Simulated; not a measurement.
Sg, configuration [Rn] 5f14 6d4 7s2 (the NIST ground configuration). Calculated with a radial shooting solver on a logarithmic mesh with Libxc functionals: scalar-relativistic Kohn-Sham, PBE, spin-unpolarised, spherical densities, finite nucleus; Fermi nuclear charge, rms radius 5.97 fm (estimated from 0.836 A^(1/3) + 0.57 fm).

Normalised radial functions P(r) = r R(r), r in bohr:

| r | 5p | 6s | 6d |
|---|---|---|---|
| 0.002288 | 0.0371 | 0.1612 | 0.0001 |
| 0.00315 | 0.0596 | 0.1706 | 0.0003 |
| 0.004304 | 0.0935 | 0.1678 | 0.0007 |
| 0.00588 | 0.1438 | 0.1459 | 0.0015 |
| 0.008097 | 0.2169 | 0.0954 | 0.0034 |
| 0.01106 | 0.3090 | 0.0141 | 0.0072 |
| 0.01523 | 0.4128 | -0.0957 | 0.0153 |
| 0.02081 | 0.4878 | -0.2001 | 0.0302 |
| 0.02866 | 0.4687 | -0.2458 | 0.0567 |
| 0.03916 | 0.2738 | -0.1624 | 0.0948 |
| 0.05349 | -0.1195 | 0.0623 | 0.1363 |
| 0.07367 | -0.5609 | 0.3047 | 0.1534 |
| 0.1006 | -0.6355 | 0.2862 | 0.1008 |
| 0.1386 | -0.0373 | -0.1120 | -0.0429 |
| 0.1893 | 0.7894 | -0.4636 | -0.1886 |
| 0.2607 | 0.7797 | -0.1608 | -0.1688 |
| 0.3562 | -0.3946 | 0.5289 | 0.0729 |
| 0.4866 | -1.4909 | 0.5204 | 0.3027 |
| 0.6702 | -1.3807 | -0.4336 | 0.2064 |
| 0.9156 | -0.6248 | -1.1422 | -0.1862 |
| 1.261 | -0.1381 | -0.9695 | -0.5714 |
| 1.723 | -0.0146 | -0.4386 | -0.7078 |
| 2.372 | -0.0005 | -0.1046 | -0.6155 |
| 3.241 | 0.0000 | -0.0129 | -0.4224 |
| 4.427 | 0.0000 | -0.0007 | -0.2298 |
| 6.097 | 0.0000 | 0.0000 | -0.0944 |
| 8.329 | 0.0000 | 0.0000 | -0.0282 |

5p: eigenvalue -372.05 eV, 3 radial nodes at r = 0.0492, 0.140, 0.326 bohr, <r> = 0.579 bohr, 90 % of the charge inside 0.821 bohr. 6s: eigenvalue -90.543 eV, 5 radial nodes at r = 0.0116, 0.0497, 0.129, 0.280, 0.590 bohr, <r> = 1.08 bohr, 90 % of the charge inside 1.53 bohr. 6d: eigenvalue -3.683 eV, 3 radial nodes at r = 0.128, 0.329, 0.801 bohr, <r> = 2.36 bohr, 90 % of the charge inside 3.77 bohr.

Timing: the calculation behind this took 0.22 s of wall time on one thread (processor not recorded).
